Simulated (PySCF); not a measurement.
**C5H4O2: core ionisation energies**

Compound: furfural, C5H4O2.
Numbering: `[O:1]=[CH:2][c:3]1[cH:4][cH:5][cH:6][o:7]1`

The calculation used PySCF 2.14.0, delta-SCF UKS SCAN, pcX-2 on the ionised atom, pcseg-1 elsewhere, spin-free X2C. These are vertical core ionisation energies against the vacuum level, from separate self-consistent calculations with and without the core hole.

Problem. Give the core binding energies atom by atom.

Solution. 
| atom(s) | bonded to | level | binding energy (eV) | above the level's lowest (eV) | count |
| --- | --- | --- | --- | --- | --- |
| O7 | 2 C (aromatic in the SMILES) | O 1s | 540.63 | +3.34 | 1 |
| O1 | C (double bond) | O 1s | 537.29 | 0.00 | 1 |
| C2 | O (double bond), C and H | C 1s | 293.19 | +2.13 | 1 |
| C6 | O (aromatic in the SMILES), C (aromatic in the SMILES) and H | C 1s | 292.28 | +1.22 | 1 |
| C3 | O (aromatic in the SMILES), C (aromatic in the SMILES) and C | C 1s | 292.13 | +1.07 | 1 |
| C5 | 2 C (aromatic in the SMILES) and H | C 1s | 291.08 | +0.02 | 1 |
| C4 | 2 C (aromatic in the SMILES) and H | C 1s | 291.06 | 0.00 | 1 |

Lowest listed C 1s: C4, bonded to 2 C (aromatic in the SMILES) and H. Highest, 2.13 eV above it: C2, bonded to O (double bond), C and H. Summing the Pauling electronegativity differences to the bonded atoms, each weighted by its formal bond order, gives -0.35 for the lowest site and +1.43 for the highest; no listed site has a larger sum than the highest. The values 291.06 and 291.08 eV lie too close for their order to be trusted.

Lowest listed O 1s: O1, bonded to C (double bond). Highest, 3.34 eV above it: O7, bonded to 2 C (aromatic in the SMILES).

Problem. Which effective nuclear charge Zeff reproduces each element's mean 1s value in the hydrogen-like formula E = 13.606 eV × Zeff²?

Solution. C (Z = 6): mean 291.9 eV, Zeff = 4.63, Z − Zeff = 1.37; O (Z = 8): mean 539.0 eV, Zeff = 6.29, Z − Zeff = 1.71. Means run over the listed sites, weighted by atom count.

Problem. Which photon wavelength matches the C 1s of C4 threshold?

Solution. λ = hc/E = 12398.42 eV Å / 291.06 eV = 42.597 Å.

Isolated species at its PBE0-D3(BJ)/def2-SVP geometry (one conformer only).

The values belong to the conformer `[O:1]=[CH:2][c:3]1[cH:4][cH:5][cH:6][o:7]1`: O1–C2–C3–C4 0°.

Cost: the PySCF run behind this (11 atoms in its input) took 51 s of wall time on one thread (processor not recorded).
